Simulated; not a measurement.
Reactions of H4Se2Si (`[SeH][SiH2][SeH]`).

Computed with an electronic-structure code on PBE0-D4/def2-TZVP structures; ΔE is electronic, products minus reactants. CCSD(T)/CBS is the MP2 limit (def2-TZVPP, def2-QZVPP) plus CCSD(T) − MP2 in def2-TZVPP, frozen cores. This one scheme is used for every species. DFT in def2-TZVPP. For Ga, Ge, Se outer-core shells are correlated without core-valence functions, which leaves a few kJ/mol of doubt a bond. Scalar relativity is left out up to krypton. Each species was taken in one conformer, which may not be the lowest. Close contacts that the SMILES don't draw, and that count in the energies: Se···B 2.28 Å in `C#CB[SiH2][SeH]`.

| reaction | B2PLYP (kJ/mol) |
| --- | --- |
| `[SeH][SiH2][SeH]` + `[OH][GeH]([F])[SH]` → `[OH][GeH]([SH])[SeH]` + `F[SiH2][SeH]` | -62 |
| `[SeH][SiH2][SeH]` + `[OH][GaH][OH]` → `[OH][Ga]([OH])[SeH]` + `[SiH3][SeH]` | -34 |
| `[SeH][SiH2][SeH]` + `O[SiH2][SiH3]` → `O[SiH]([SiH3])[SeH]` + `[SiH3][SeH]` | -9 |
| `[SeH][SiH2][SeH]` + SiH₄ → `[SiH3][SiH2][SeH]` + H₂Se | 64 |
| `[SeH][SiH2][SeH]` + H₂S → `S[SiH2][SeH]` + H₂Se | 6 |
| `[SeH][SiH2][SeH]` + `C[SiH2]C(F)S` → `C[SiH2][SiH2][SeH]` + `FC(S)[SeH]` | 102 |
| `[SeH][SiH2][SeH]` + acetaldehyde → `CC(=O)[SeH]` + `[SiH3][SeH]` | 65 |
| `[SeH][SiH2][SeH]` + `C#CBCO` → `C#CB[SiH2][SeH]` + `OC[SeH]` | 119 |
| `[SeH][SiH2][SeH]` + `C[Se]P` → `P[Se][SiH2][SeH]` + `C[SeH]` | 4 |
| `[SeH][SiH2][SeH]` + `[SiH3]P` → `[SiH3][SiH2][SeH]` + `P[SeH]` | 64 |

Task: Give the CCSD(T)/CBS values in the same order. (An estimate is asked.)

Result: The calculation gave: -62, -30, -10, 64, 9, 103, 72, 118, 3, 67 kJ/mol.

Largest T1 diagnostic: 0.015, for `[OH][GaH][OH]`.

Wall times of runs on species here (3 to 12 atoms): PBE0-D4/def2-TZVPP single point (27 runs), 0.25 to 19 s each on 2 to 4 threads; PBE0-D4/def2-TZVP vibrational analysis (25 runs), 2.9 s to 7.7 min each on 2 to 4 threads, plus one NVIDIA H100 GPU for one of the runs. They ran on various AMD EPYC, Arm Neoverse and Intel Xeon processors (where recorded). Some hosts and some GPUs were shared, so the times are rough. The program was a development build.
